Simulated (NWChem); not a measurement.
```csv
,SMILES,formula,geometry optimised at
A,[F][AlH][F],AlHF2,PBE0/def2-SVP
B,NCC#C[SiH3],C3H7NSi,PBE0/def2-SVP
C,[F][Sn][Cl],"SnClF, singlet",PBE0/def2-SVP
D,[SH][W]([F])(=[NH])=[O],WNH2SOF,PBE0/def2-SVP
```

Task: Rank by dipole moment, lowest first, as NWChem gives it at PBE/def2-TZVP; def2 core potentials past Kr. Flexible species stand in one conformer each, which need not be the lowest.

Result: B (0.44 D), A (1.38 D), D (2.27 D), C (3.41 D)
